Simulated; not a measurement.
Ideal-gas functions of CH₆BIn, SMILES `C[BH][InH2]` at 500 K and 1 bar, from a frequency run at PBE0-D4/def2-TZVP.

Molar mass 143.69 g/mol, point group C1 (symmetry number 1), electronic degeneracy 1, moments of inertia 16.636, 203.73, 208.959 u Å². Harmonic wavenumbers (cm⁻¹, unscaled): 109, 158, 169, 258, 396, 504, 574, 631, 780, 818, 1034, 1102, 1298, 1417, 1467, 1763, 1774, 2559, 2986, 3078, 3134.

Use S(trans) = R[1.5 ln M + 2.5 ln T − 1.1517]; rotational temperatures θ = 24.2544 K / I; S(rot) = R[ln(√π/σ · √(T³/θAθBθC)) + 1.5]; for each mode x = 1.438777 ν̃/T, S = R[x/(eˣ − 1) − ln(1 − e⁻ˣ)] and H = RT x/(eˣ − 1); 1 cm⁻¹ = 0.0119627 kJ/mol; R = 8.31446 J/(mol·K).

By hand: the entropy, in J/(mol·K).

Translation 181.6. Rotation: θ = 1.4579, 0.1191, 0.1161 K, giving 111.0. Vibration, mode by mode: 17.99, 14.94, 14.39, 10.98, 7.66, 5.92, 5.03, 4.41, 3.14, 2.88, 1.77, 1.51, 0.96, 0.73, 0.65, 0.32, 0.31, 0.04, 0.01, 0.01, 0.01, in all 93.7. Electronic 0.0. Sum 386.3 J/(mol·K).

By hand: H − E and G − E in kJ/mol, counted from the electronic energy.

Zero-point energy ½ × 26009 × 0.0119627 = 155.6; thermal vibration 24.6; translation, rotation and pV give 4 RT = 16.6. H − E = 196.8 kJ/mol, and G − E = 196.8 − 500 × 386.3/1000 = 3.7 kJ/mol.

Vibration gives 24 % of the entropy, 18.0 J/(mol·K) of it from the mode under 150 cm⁻¹: soft modes count most, and the harmonic formula is weakest for them. The sum counts one conformer and one mirror image; others add a mixing term.

Wall-clock times of runs on this molecule (9 atoms): PBE0-D4/def2-TZVP relaxation, 64 s; PBE0-D4/def2-TZVP vibrational analysis, 99 s. They ran on 2 threads of Arm Neoverse V2. The hosts were shared, so the times are rough. The program was a development build.
